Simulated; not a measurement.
```yaml
crystal:
  periodic: [false, false, false]
  atoms:
    - {symbol: C, position_ang: [-0.621732, -1.763850, 2.890154]}
    - {symbol: C, position_ang: [-1.190261, -1.187655, 1.698999]}
    - {symbol: C, position_ang: [-3.051491, -1.271336, 1.443968]}
    - {symbol: O, position_ang: [-0.885293, 0.449612, 1.465104]}
    - {symbol: Ti, position_ang: [-0.210317, 1.588116, 0.225294]}
    - {symbol: Cl, position_ang: [1.217264, 2.146089, 1.438807]}
    - {symbol: Cl, position_ang: [-1.687396, 2.786299, -0.340864]}
    - {symbol: O, position_ang: [0.697886, 0.702947, -0.787250]}
    - {symbol: C, position_ang: [1.184013, 0.574274, -1.898448]}
    - {symbol: C, position_ang: [1.199812, 1.459882, -2.855497]}
    - {symbol: C, position_ang: [2.658391, 0.296195, -1.677267]}
    - {symbol: H, position_ang: [0.417285, -1.542828, 2.691569]}
    - {symbol: H, position_ang: [-0.779353, -2.731686, 2.946648]}
    - {symbol: H, position_ang: [-1.214441, -1.293427, 3.699642]}
    - {symbol: H, position_ang: [-0.744467, -1.917225, 0.506918]}
    - {symbol: H, position_ang: [-2.999055, -2.456078, 1.647540]}
    - {symbol: H, position_ang: [-3.388125, -0.852039, 0.699680]}
    - {symbol: H, position_ang: [-3.307617, -0.799323, 2.320253]}
    - {symbol: H, position_ang: [1.209174, -0.532990, -2.458330]}
    - {symbol: H, position_ang: [1.590827, 2.404667, -2.550898]}
    - {symbol: H, position_ang: [1.709427, 1.394704, -3.869050]}
    - {symbol: H, position_ang: [0.055757, 2.059985, -3.259169]}
    - {symbol: H, position_ang: [2.727819, -0.800509, -0.660089]}
    - {symbol: H, position_ang: [3.070246, 0.907424, -0.910051]}
    - {symbol: H, position_ang: [3.685946, -0.213730, -2.660877]}
basis:
  gaussian: {orbitals: def2-TZVP}
magnetization: {spin_polarized: true, initial_magnetization: 2}
hamiltonian: {xc: {name: HF}}
correlation: {method: mp2, frozen_orbitals: {C: 0}}
output: {forces: true}
```

```sh
$ dft run in.yaml --threads 11 --pin off --events-out ev --progress --plain --max-ram 174080MiB --backend cuda --devices 0, --max-vram 75GiB
```

(1) How does the program answer? (Estimate.)

Results:

(1) Computed: The program refused the input.
```
Functional definition: HF
Error: "frozen_orbitals" has no count for O
```
